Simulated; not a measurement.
Reaction (ligand exchange at the Si–O bond): `C[SiH](N)O[SiH3]` + `N=C(O)F` → `N=C(F)O[SiH3]` + `C[SiH](N)O`

Gas-phase electronic energies from the program, PBE0-D4/def2-TZVP geometries. CCSD(T)/CBS is the MP2 limit (def2-TZVPP, def2-QZVPP) plus CCSD(T) − MP2 in def2-TZVPP, frozen cores. DFT in def2-TZVPP. One conformer a species, not always the lowest.

```tsv
level	ΔE (kJ/mol)
ωB97X-V	43.5
CCSD/def2-TZVPP	43.7
MP2/CBS(def2)	41.5
CCSD/CBS(def2)	42.4
```

(1) What does CCSD(T)/CBS give? (Best estimate.)

Largest T1 diagnostic among the species: 0.013.

## Answers

(1) The calculation gave: +41.1 kJ/mol. The listed levels differ from it by 2.4, 2.6, 0.4, 1.3 kJ/mol.

In def2-TZVPP, CCSD(T) changes the Hartree–Fock value by −7.4 kJ/mol (the triples alone add −1.3 kJ/mol) and MP2 changes it by −6.9 kJ/mol.

CCSD(T)/CBS has its own doubt, a few kJ/mol and more with outer-core shells, so smaller differences from it don't rank the levels.

Wall times of runs on species here: PBE0-D4/def2-TZVP vibrational analysis (3 runs), 36 s to 3.4 min each. They ran on 2 threads of Arm Neoverse V2 or Intel Xeon Platinum 8488C (where recorded). Some shared hosts; development build.
